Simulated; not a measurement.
Reactions of H₅NO₂SiTe (`N[Si](O)(O)[TeH]`).

Program: an electronic-structure code. Geometries: PBE0-D4/def2-TZVP. ΔE: electronic, gas phase. CBS: MP2 limit from def2 TZ/QZ plus the TZ coupled-cluster correction, frozen cores. This one scheme is used for every species. DFT in def2-TZVPP. def2 core potentials past Kr. For Ge, In, Sb, Te outer-core shells are correlated without core-valence functions, which leaves a few kJ/mol of doubt a bond. Scalar relativity is left out up to krypton. Each species was taken in one conformer, which may not be the lowest.

```json
{"reaction": "`N[Si](O)(O)[TeH]` + `BC` → `CB[TeH]` + `N[SiH](O)O`", "HF/CBS(def2) (kcal/mol)": "-1.9", "r2SCAN-D4 (kcal/mol)": "-3.5", "PBE0-D4 (kcal/mol)": "-2.9", "CCSD/CBS(def2) (kcal/mol)": "-3.4", "CCSD(T)/CBS(def2) (kcal/mol)": "-3.9"}
{"reaction": "`N[Si](O)(O)[TeH]` + `[CH3][In]([OH])[F]` → `[CH3][In]([F])[TeH]` + `N[Si](O)(O)O`", "HF/CBS(def2) (kcal/mol)": "-44.7", "r2SCAN-D4 (kcal/mol)": "-37.8", "PBE0-D4 (kcal/mol)": "-37.3", "CCSD/CBS(def2) (kcal/mol)": "-38.8", "CCSD(T)/CBS(def2) (kcal/mol)": "-37.5"}
{"reaction": "`N[Si](O)(O)[TeH]` + `OC(F)[SiH3]` → `N[Si](O)(O)O` + `FC([SiH3])[TeH]`", "HF/CBS(def2) (kcal/mol)": "-18.1", "r2SCAN-D4 (kcal/mol)": "-17.2", "PBE0-D4 (kcal/mol)": "-15.1", "CCSD/CBS(def2) (kcal/mol)": "-19.4", "CCSD(T)/CBS(def2) (kcal/mol)": "-19.4"}
{"reaction": "`N[Si](O)(O)[TeH]` + `COCO` → `OC[TeH]` + `CO[Si](N)(O)O`", "HF/CBS(def2) (kcal/mol)": "-13.9", "r2SCAN-D4 (kcal/mol)": "-11.9", "PBE0-D4 (kcal/mol)": "-9.9", "CCSD/CBS(def2) (kcal/mol)": "-13.3", "CCSD(T)/CBS(def2) (kcal/mol)": "-13.1"}
{"reaction": "`N[Si](O)(O)[TeH]` + `CB(O)F` → `O[Si](O)(O)[TeH]` + `CB(N)F`", "HF/CBS(def2) (kcal/mol)": "-4.9", "r2SCAN-D4 (kcal/mol)": "-4.2", "PBE0-D4 (kcal/mol)": "-3.9", "CCSD/CBS(def2) (kcal/mol)": "-4.2", "CCSD(T)/CBS(def2) (kcal/mol)": "-4.0"}
{"reaction": "`N[Si](O)(O)[TeH]` + `CB(C)S` → `O[Si](O)(S)[TeH]` + `CB(C)N`", "HF/CBS(def2) (kcal/mol)": "-6.0", "r2SCAN-D4 (kcal/mol)": "-7.0", "PBE0-D4 (kcal/mol)": "-7.9", "CCSD/CBS(def2) (kcal/mol)": "-7.1", "CCSD(T)/CBS(def2) (kcal/mol)": "-7.2"}
{"reaction": "`N[Si](O)(O)[TeH]` + `O[SiH3]` → `O[SiH2][TeH]` + `N[SiH](O)O`", "HF/CBS(def2) (kcal/mol)": "-0.6", "r2SCAN-D4 (kcal/mol)": "0.0", "PBE0-D4 (kcal/mol)": "0.1", "CCSD/CBS(def2) (kcal/mol)": "-0.1", "CCSD(T)/CBS(def2) (kcal/mol)": "0.0"}
{"reaction": "`N[Si](O)(O)[TeH]` + `N[SiH](O)[SbH2]` → `N[SiH](O)[Si](N)(O)O` + `[SbH2][TeH]`", "HF/CBS(def2) (kcal/mol)": "4.4", "r2SCAN-D4 (kcal/mol)": "6.2", "PBE0-D4 (kcal/mol)": "5.6", "CCSD/CBS(def2) (kcal/mol)": "6.1", "CCSD(T)/CBS(def2) (kcal/mol)": "6.3"}
{"reaction": "`N[Si](O)(O)[TeH]` + `C=C[CH2][GeH3]` → `C=C[Si](N)(O)O` + `[GeH3][CH2][TeH]`", "HF/CBS(def2) (kcal/mol)": "15.0", "r2SCAN-D4 (kcal/mol)": "17.4", "PBE0-D4 (kcal/mol)": "17.9", "CCSD/CBS(def2) (kcal/mol)": "15.0", "CCSD(T)/CBS(def2) (kcal/mol)": "14.9"}
{"reaction": "`N[Si](O)(O)[TeH]` + `OC1=CCO1` → `[TeH]C1=CCO1` + `N[Si](O)(O)O`", "HF/CBS(def2) (kcal/mol)": "-13.9", "r2SCAN-D4 (kcal/mol)": "-11.9", "PBE0-D4 (kcal/mol)": "-9.5", "CCSD/CBS(def2) (kcal/mol)": "-15.6", "CCSD(T)/CBS(def2) (kcal/mol)": "-15.8"}
```

Largest T1 diagnostic: 0.016, for `[CH3][In]([OH])[F]`.

Wall times of runs on species here (5 to 15 atoms): PBE0-D4/def2-TZVPP single point (28 runs), 0.95 to 11 s each on 2 to 4 threads, plus one NVIDIA H100 GPU for 3 of the runs; r2SCAN-D4/def2-TZVPP single point (28 runs), 1.3 to 12 s each on 2 to 4 threads, plus one NVIDIA H100 GPU for 3 of the runs; PBE0-D4/def2-TZVP relaxation (28 runs), 6 to 73 s each on 2 to 4 threads, plus one NVIDIA H100 GPU for 4 of the runs; CCSD(T)/def2-TZVPP single point (28 runs), 2 s to 6.7 min each on 2 to 4 threads, plus one NVIDIA H100 GPU for 7 of the runs; PBE0-D4/def2-TZVP vibrational analysis (22 runs), 22 s to 3.8 min each on 2 to 4 threads. They ran on various AMD EPYC, Arm Neoverse and Intel Xeon processors (where recorded). Some hosts and some GPUs were shared, so the times are rough. The program was a development build.
